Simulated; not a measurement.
Results at the PBE0-D4/def2-TZVP geometry: LUMO energy (PBE0/def2-TZVPP) -2.92 eV; HOMO energy (B3LYP/def2-TZVPP) -8.00 eV; LUMO energy (ωB97M-V/def2-TZVPP) -0.81 eV.

Task: Which molecule gave them?
A. `C[B-]1(F)OC(C(F)(F)F)=CC(C(F)(F)F)=[O+]1`
B. `[CH3][Zn-]1[O]C(C(F)(F)F)=CC(C(F)(F)F)=[O+]1`
C. `[OH][Al-]1([F])[O]C(C(F)(F)F)=CC(C(F)(F)F)=[O+]1`
D. `CC1=CC(C)=[O+][B-](Cl)(Cl)O1`

Result: B. The others give `C[B-]1(F)OC(C(F)(F)F)=CC(C(F)(F)F)=[O+]1`: -3.63, -8.59, -1.48; `[OH][Al-]1([F])[O]C(C(F)(F)F)=CC(C(F)(F)F)=[O+]1`: -3.71, -8.77, -1.57; `CC1=CC(C)=[O+][B-](Cl)(Cl)O1`: -2.57, -7.40, -0.47.

B3LYP here is the variant with VWN-RPA as its local correlation; programs differ in this.

Wall-clock times of runs on species here: PBE0-D4/def2-TZVP relaxation (4 runs), 30 to 65 s each. They ran on one NVIDIA H100 GPU, with 5 to 11 threads of AMD EPYC 7R13. Shared hosts and GPUs; development build.
